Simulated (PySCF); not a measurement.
**Dipole response of Sg⁶⁹⁺ (seaborgium, charge +69)**

[Kr] 4d1, 2D determinant. Calculation: PySCF 2.14, in an even-tempered Gaussian basis (17 s from 12 bohr⁻², ratio 2.5; 14 p from 16 bohr⁻², ratio 2.5; 8 d from 16 bohr⁻², ratio 2.5; 4 f from 64 bohr⁻², ratio 2.7; 3 g from 96 bohr⁻², ratio 2.7); scalar relativity by spin-free X2C-1e. Coupled (time-dependent) response in atomic units; α is the mean over directions.

```tsv
method	mean α (bohr³)	α xx, yy, zz	C₆ (like pair)	S(−4)
PBE0	0.006926	0.006683, 0.006683, 0.007412	0.0009815	1.256e-05
```

S(−4) is the Cauchy moment in α(ω) = α(0) + S(−4) ω² + …

Spin-orbit coupling is absent.

α(iu) at PBE0:

```
u (hartree)  α(iu) (bohr³)
          0       0.006926
       3.00       0.006815
       6.00       0.006506
       12.0       0.005533
       18.0       0.004489
       24.0       0.003616
       30.0       0.002951
       45.0       0.001941
       60.0       0.001420
       90.0      0.0009131
        150      0.0005146
```

A single London oscillator, α(iu) = α/(1 + u²/ω²), gives C₆ = (3/4) ω α². Matching the computed C₆ needs ω = 4 × 0.0009815 / (3 × 0.006926²) = 27.3 hartree.

For an ion, C₆ is the dispersion term alone; charge-induced terms of lower order in 1/R come first.

The components differ because the open shell of this determinant is not spherical; for a pure term their mean is the scalar polarisability.

Spin-orbit coupling, absent here, splits the open shell strongly.
